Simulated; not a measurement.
Starting geometry of a relaxation: Isotetrasilane, multiplicity 1.

```xyz
14

Si    -0.0335     2.1113    -0.7516
Si     0.0548     0.1756     0.5326
Si     1.8904    -1.1821     0.1025
Si    -1.9181    -1.0541     0.4504
H      1.2268     2.9296    -0.6310
H     -0.1351     1.7483    -2.1398
H     -1.1094     3.0009    -0.4043
H      0.1726     0.5927     1.9347
H      3.1893    -0.4021     0.2212
H      1.8420    -1.6093    -1.3003
H      2.0092    -2.3183     0.8862
H     -1.9377    -2.2424     1.2983
H     -3.1084    -0.2389     0.7865
H     -2.1429    -1.5112    -0.9854
```
Charge 0, spin multiplicity 1.

Problem. Describe the outcome of relaxing it with PBE/def2-TZVP, unrestricted.

Solution. After 6 energy evaluations the energy has fallen by 0.304 eV and the intended bonds are there. The end point (C3v): minimum.

Final geometry:
```xyz
14

Si    -0.0092     2.0986    -0.7561
Si     0.0604     0.1892     0.6126
Si     1.9114    -1.1487     0.0581
Si    -1.9313    -1.0410     0.4033
H      1.2494     2.8973    -0.6170
H     -0.1551     1.6883    -2.1882
H     -1.1703     2.9705    -0.3914
H      0.2014     0.6310     2.0422
H      3.1867    -0.3799     0.2128
H      1.7997    -1.6014    -1.3644
H      1.9740    -2.3586     0.9376
H     -1.9045    -2.2482     1.2883
H     -3.1143    -0.2025     0.7757
H     -2.0983    -1.4946    -1.0134
```

No other multiplicity that converged ends lower. At the end point <S²> = 0.00. Bonds are judged by distance (1.2 times the sum of covalent radii, 1.32 for bridging hydrogen, 1.5 where pieces are held stiffly; atoms across a flat four-ring of two O, N, S or halogen bridges, and doubly bridged s-block atoms, are not joined).
